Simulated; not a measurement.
Species: neutral dubnium. Configuration: [Rn] 5f12 6d3 7s2 7p2 (not the ground configuration). All-electron calculation, Dirac Kohn-Sham, BLYP, spin-unpolarised, spherical densities, finite nucleus; open shells fill j = l - 1/2 first; Fermi nuclear charge, rms radius 5.96 fm (estimated from 0.836 A^(1/3) + 0.57 fm). Program: a radial shooting solver on a logarithmic mesh with Libxc functionals. Some entries of the table are withheld. Estimate them.

| orbital | occ. | eigenvalue (eV) | r(max) (bohr) | <r^2> (bohr^2) |
|---|---|---|---|---|
| 1s1/2 | 2 | -161103.6 | 0.006218 | (1) |
| 2s1/2 | 2 | -31756.17 | (2) | 0.002528 |
| 2p1/2 | 2 | -30836.71 | 0.02654 | 0.001673 |
| 2p3/2 | 4 | -23263.92 | 0.03734 | 0.002825 |
| 3s1/2 | 2 | -8356.760 | 0.1116 | 0.01652 |
| 3p1/2 | 2 | -7918.503 | 0.1021 | 0.01457 |
| 3p3/2 | 4 | -6114.886 | 0.1232 | 0.02056 |
| 3d3/2 | 4 | -5427.236 | (3) | 0.01516 |
| 3d5/2 | 6 | -5095.294 | (4) | 0.01671 |
| 4s1/2 | 2 | -2303.735 | 0.2470 | 0.07477 |
| 4p1/2 | 2 | -2094.902 | 0.2416 | 0.07316 |
| 4p3/2 | 4 | -1594.600 | 0.2809 | 0.09802 |
| 4d3/2 | 4 | -1267.052 | 0.2671 | 0.09430 |
| 4d5/2 | 6 | -1181.122 | 0.2777 | 0.1016 |
| 4f5/2 | 6 | -749.8151 | 0.2294 | (5) |
| 4f7/2 | 8 | -725.2675 | 0.2339 | (6) |
| 5s1/2 | 2 | -565.2743 | 0.4974 | (7) |
| 5p1/2 | 2 | -475.7803 | 0.5048 | 0.3130 |
| 5p3/2 | 4 | -339.8814 | 0.5809 | 0.4181 |
| 5d3/2 | 4 | -208.9057 | 0.6077 | 0.4886 |
| 5d5/2 | 6 | -188.9441 | 0.6305 | 0.5288 |
| 6s1/2 | 2 | -95.3544 | 1.014 | 1.330 |
| 6p1/2 | 2 | -65.9315 | 1.079 | 1.577 |
| 6p3/2 | 4 | -40.9906 | 1.277 | 2.282 |
| 5f5/2 | 6 | -39.7522 | 0.7084 | 0.8610 |
| 5f7/2 | 6 | -36.1756 | 0.7225 | 0.9064 |
| 7s1/2 | 2 | -8.9996 | 2.435 | 8.961 |
| 6d3/2 | 3 | -8.8482 | 1.610 | 4.649 |
| 6d5/2 | 0 | -7.0613 | 1.704 | 5.389 |
| 7p1/2 | 2 | -3.6482 | 2.948 | 15.03 |
| 7p3/2 | 0 | -1.7850 | 3.798 | 26.41 |

Answer. 
(1) 1s1/2 <r^2> (bohr^2): 0.0001759
(2) 2s1/2 r(max) (bohr): 0.03911
(3) 3d3/2 r(max) (bohr): 0.09369
(4) 3d5/2 r(max) (bohr): 0.09903
(5) 4f5/2 <r^2> (bohr^2): 0.08956
(6) 4f7/2 <r^2> (bohr^2): 0.09286
(7) 5s1/2 <r^2> (bohr^2): 0.2976

The calculation behind this took 0.23 s (wall time) on one thread (processor not recorded).
